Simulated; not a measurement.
Name a neutral molecule of B, C, Se and H with LUMO energy (PBE0/def2-TZVPP) between -1.20 and -0.90 eV and LUMO energy (B3LYP/def2-TZVPP) between -1.25 and -0.95 eV (PBE0-D4/def2-TZVP geometry).

`CCB[SeH]` (-0.98 eV, -1.17 eV). Other molecules can fit too; these were computed, each in one conformer that needn't be the lowest.

B3LYP here is the variant with VWN-RPA as its local correlation; programs differ in this.

Wall time of a run on this molecule: PBE0-D4/def2-TZVP relaxation, 18 s. It ran on 4 threads of Arm Neoverse V1. Shared host; development build.
